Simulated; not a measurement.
Values are calculated unless marked as measured or tabulated.
Excited configurations of Am: one electron is placed in a higher orbital outside [Rn] 5f7 7s1. The ground configuration is [Rn] 5f7 7s2. Level of theory: scalar-relativistic Kohn-Sham, LDA (Slater exchange, Perdew-Wang correlation), spin-polarised, spherical densities, point nucleus; open shells are filled with parallel spins first (spin-orbit coupling, left out, can overturn this in heavy ions) (a radial shooting solver on a logarithmic mesh with Libxc functionals). Excitation = E - E(ground); binding = E(ion) - E, where the ion is the core of charge +1; n* = 1/sqrt(2 binding) in atomic units, and the quantum defect is n - n*.

| outer orbital | excitation (eV) | binding (eV) | n* | quantum defect | eigenvalue (eV) | <r> (bohr) |
|---|---|---|---|---|---|---|
| 6d | 1.805 | 4.322 | 1.774 | 4.226 | -1.482 | 3.650 |
| 6f | 5.173 | 0.954 | 3.777 | 2.223 | -0.456 | 16.39 |
| 7p | 2.437 | 3.690 | 1.920 | 5.080 | -1.960 | 5.684 |
| 7d | 4.610 | 1.517 | 2.995 | 4.005 | -0.775 | 11.45 |
| 7f | 5.463 | 0.664 | 4.527 | 2.473 | -0.384 | 27.84 |

The Delta-SCF ionisation energy is 6.127 eV (NIST Atomic Spectra Database: 5.974 eV, measured). Self-interaction in the functional shifts the binding energies and quantum defects, so they are the method's values and not measured ones. Open shells are spherical and high-spin; term and fine-structure splittings are not resolved. Spin-orbit splitting is averaged out at the scalar-relativistic level.

Time and hardware: 7 timed runs behind this took 0.48 to 0.55 s of wall time each (median 0.5 s), on one thread (processor not recorded).
